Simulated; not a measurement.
Reactions of `CN[SiH2][SiH2]N`.

Gas-phase electronic energies from the program, PBE0-D4/def2-TZVP geometries. CCSD(T)/CBS adds triple-zeta CCSD(T) − MP2 to the extrapolated MP2 energy (def2 sets, frozen cores). This one scheme is used for every species. Elements past krypton have def2 core potentials. For Se, Zr outer-core shells are correlated without core-valence functions, which leaves a few kJ/mol of doubt a bond. Scalar relativity is left out up to krypton. One conformer a species, not always the lowest. Close contacts that the SMILES don't draw, and that count in the energies: H···Zr 2.72 Å in `C[Se][Zr]([F])([F])[Cl]`.

**Question.** Order these by ΔE at CCSD(T)/CBS, lowest first. (An estimate is asked.)
A. `CN[SiH2][SiH2]N` + H–F → `N[SiH2]F` + `CN[SiH3]`
B. `CN[SiH2][SiH2]N` + H₂O → `CN[SiH2]O` + `N[SiH3]`
C. `CN[SiH2][SiH2]N` + H₂S → `N[SiH2]S` + `CN[SiH3]`
D. `CN[SiH2][SiH2]N` + `[F][Zr]([F])([Cl])[SeH]` → `C[Se][Zr]([F])([F])[Cl]` + `N[SiH2][SiH2]N`
E. `CN[SiH2][SiH2]N` + `BNB` → `BN(B)C` + `N[SiH2][SiH2]N`
F. `CN[SiH2][SiH2]N` + `N[SiH](N)O` → `N[SiH2]N[SiH](N)O` + `CN[SiH3]`

**Answer.** A (-165.4 kJ/mol), B (-115.5 kJ/mol), F (-92.4 kJ/mol), C (-74.8 kJ/mol), D (-36.0 kJ/mol), E (-6.5 kJ/mol).

Largest T1 diagnostic: 0.016, for `[F][Zr]([F])([Cl])[SeH]`.

Wall times of runs on species here: PBE0-D4/def2-TZVP vibrational analysis (14 runs), 0.8 s to 2.8 min each. They ran on 2 to 4 threads of various AMD EPYC, Arm Neoverse and Intel Xeon processors (where recorded), plus one NVIDIA H100 GPU for one of the runs. Some shared hosts and GPUs; development build.
